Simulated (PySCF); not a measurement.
## Nuclear quadrupole coupling in methylarsine

Compound: methylarsine, CH5As.
Geometry (PBE0-D3(BJ)/def2-SVP, Å), atoms numbered from 1 in this order:
```
atom  x, y, z in Å
C1    -0.7576   -0.1402   -0.0707
As2    1.1147    0.0463   -0.6634
H3    -1.3750    0.5758   -0.6315
H4    -1.1027   -1.1548   -0.3160
H5    -0.8846    0.0349    1.0050
H6     1.3880    1.3428    0.0953
H7     1.7156   -0.7970    0.4587
```

Field gradients from the PBE0/pcSseg-1 density (PySCF, non-relativistic), principal values in atomic units, ordered |Vxx| ≤ |Vyy| ≤ |Vzz|:

```
atom     Vxx     Vyy      Vzz
 As2  1.2310  1.4185  -2.6495
```

**Question.** Find the asymmetry η = (Vxx − Vyy)/Vzz and the couplings χ = eQV/h (234.96 MHz × Q in barn × V in au), with Q(75As) = 0.314 b.

**Answer.** 
| atom | environment | nucleus | η | χzz (MHz) | χxx (MHz) | χyy (MHz) |
| --- | --- | --- | --- | --- | --- | --- |
| As2 | arsenic bonded to C and 2 H | 75As | 0.07 | -195.5 | 90.8 | 104.7 |

**Question.** What is Vzz at As2 in SI units (1 au = 9.71736 × 10²¹ V/m²)?

**Answer.** -2.6495 au = -25.746 × 10²¹ V/m².

**Question.** What couplings would deuterons (Q(2H) = 0.00286 b) have in place of the hydrogens, at this geometry?

**Answer.** 
```json
{"atom": "H3", "bonded to": "C1", "bond length (Å)": "1.099", "Vzz (au)": "0.2963", "η": "0.01", "χzz (kHz)": "199"}
{"atom": "H4", "bonded to": "C1", "bond length (Å)": "1.099", "Vzz (au)": "0.2961", "η": "0.01", "χzz (kHz)": "199"}
{"atom": "H5", "bonded to": "C1", "bond length (Å)": "1.097", "Vzz (au)": "0.3002", "η": "0.01", "χzz (kHz)": "202"}
{"atom": "H6", "bonded to": "As2", "bond length (Å)": "1.527", "Vzz (au)": "0.1507", "η": "0.08", "χzz (kHz)": "101"}
{"atom": "H7", "bonded to": "As2", "bond length (Å)": "1.527", "Vzz (au)": "0.1507", "η": "0.08", "χzz (kHz)": "101"}
```

Geometry: PBE0-D3(BJ)/def2-SVP; no solvent, vibrations or thermal averaging. The calculation is non-relativistic, for arsenic too. A larger basis could move these couplings by a tenth or more.

Timing: the PBE0/pcSseg-1 NMR shielding run behind this (7 atoms in its input) took 3.5 s (wall time) on one thread of AMD EPYC 9B45, with a peak memory of 0.37 GiB. The host was shared with other jobs.
